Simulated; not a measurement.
One reagent, a row of partners

Four-centre ligand exchange: Si₄H₁₀O ([OH][Si]([SiH3])([SiH3])[SiH3]) meets different compounds of Si. Each row is one chosen step, not always the lowest open to these reactants.

Gas-phase electronic energies, without zero-point energy, by CCSD(T) at an estimated basis limit (MP2 extrapolated from triple and quadruple zeta, plus CCSD(T) − MP2 in triple zeta); the program, def2-TZVPP and QZVPP, frozen cores, on PBE0-D4/def2-TZVP structures. Extrapolation: Hartree–Fock as exp(−7.88 √X), correlation as X^−2.97. All energies, in kJ/mol, count from the separated reactants, without counterpoise correction; the start and end structures are the complexes reached by relaxing down from the saddle, and deeper ones may exist. Brackets give SMILES, or, where every atom is bracketed, only which atoms are joined. Steps whose reference was doubtful or whose search ended elsewhere are left out.

| reactants | products | broken | formed | start structure | saddle | end structure | saddle by PBE-D4/TZ |
| --- | --- | --- | --- | --- | --- | --- | --- |
| Si₄H₁₀O ([OH][Si]([SiH3])([SiH3])[SiH3]) + SiNH₅ ([NH2][SiH3]) | Si₅H₁₂O ([SiH3][O][Si]([SiH3])([SiH3])[SiH3]) + NH₃ | H–O, N–Si | H–N, O–Si | -35.2 | 53.8 | -75.8 | 27.8 |
| Si₄H₁₀O ([OH][Si]([SiH3])([SiH3])[SiH3]) + CH₆OSi ([CH3][O][SiH3]) | Si₅H₁₂O ([SiH3][O][Si]([SiH3])([SiH3])[SiH3]) + CH₄O ([CH3][OH]) | H–O, O–Si | H–O, O–Si | -35.6 | 80.4 | -37.6 | 57.8 |
| Si₄H₁₀O ([OH][Si]([SiH3])([SiH3])[SiH3]) + SiF₄ ([F][Si]([F])([F])[F]) | Si₅H₉OF₃ ([F][Si]([F])([F])[O][Si]([SiH3])([SiH3])[SiH3]) + HF | F–Si, H–O | F–H, O–Si | -19.3 | ? | -10.3 | 61.4 |

Question: What is the height of the saddle for Si₄H₁₀O ([OH][Si]([SiH3])([SiH3])[SiH3]) + SiF₄ ([F][Si]([F])([F])[F])? (To be estimated.)

Answer: The calculation gives: 85.0 kJ/mol relative to the separated reactants, the highest of the series; above its start structure the barrier is 85.0 − (-19.3) ≈ 104.3 kJ/mol.

Question: How do the PBE-D4 saddles lie against the coupled-cluster estimate?

Answer: All lower, by 22.6 to 26.0 kJ/mol.

T1 diagnostic: at most 0.014.

For scale, one of the runs: CCSD(T)/def2-TZVPP, 527 basis functions, launched by `dft run in.yaml --threads 4 --pin off --events-out ev --progress --plain --max-ram 41984MiB --backend cuda --devices 0, --max-vram 37GiB`. The run took 45 s on 4 CPU threads of an AMD EPYC 7R13 and a share of one NVIDIA H100 (shared host), with 2.5 GiB of host memory at its peak.
